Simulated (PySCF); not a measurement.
PySCF was given this input:
```python
from pyscf import gto, scf, dft, solvent

mol = gto.M(
    atom='''
C     0.26329252    1.60152059   -1.28818191
Si   -0.12256806   -0.09362688   -0.29878124
C    -0.73497210   -1.88498429    0.48260144
C     1.69134369   -0.29732664    0.37138587
O    -1.09767900    0.80243122    0.78733043
H     0.97477700    1.44284371   -2.09965585
H     0.68786273    2.35695797   -0.62367313
H    -0.63781533    2.02915562   -1.72543099
H    -0.52547048   -1.95067446    1.55745234
H    -0.23917365   -2.73426098    0.01232306
H    -1.81029327   -2.03579969    0.35811358
H     2.42319373    0.07611556   -0.34424423
H     1.84613554    0.25946419    1.29965592
H     1.94411313   -1.33707559    0.57716363
H    -1.48392938    0.26934240    1.47775701
''',
    basis='6-31g',
    charge=-1,
    spin=1,
    verbose=4,
)

mf = dft.UKS(mol)
mf.xc = 'pbe'
mf = mf.PCM()
mf.with_solvent.method = 'IEF-PCM'
mf.with_solvent.eps = 46.826
mf.with_solvent.vdw_scale = 1.4
mf.kernel()
```

### Question
What does this run give for the HOMO energy, nuclear repulsion energy, total energy, Mulliken (on the basis functions themselves) charges in atom order, <S^2>?

### Answer

| Property | Value |
|---|---|
| HOMO energy | -0.73 eV |
| nuclear repulsion energy | 244.6171 Eh |
| total energy | -484.6032 Eh |
| Mulliken (on the basis functions themselves) charges in atom order | C1 -0.64, Si2 0.55, C3 -0.69, C4 -0.71, O5 -0.78, H6 0.10, H7 0.09, H8 0.10, H9 0.09, H10 0.11, H11 0.10, H12 0.11, H13 0.12, H14 0.11, H15 0.34 |
| <S^2> | 0.751 |

These values belong to the state on which the SCF converged, which isn't shown to be the lowest. The system is a radical anion, and 6-31G has no diffuse functions, so the basis confines the extra electron. The HOMO energy and charges describe this run and don't show that the free anion is bound.
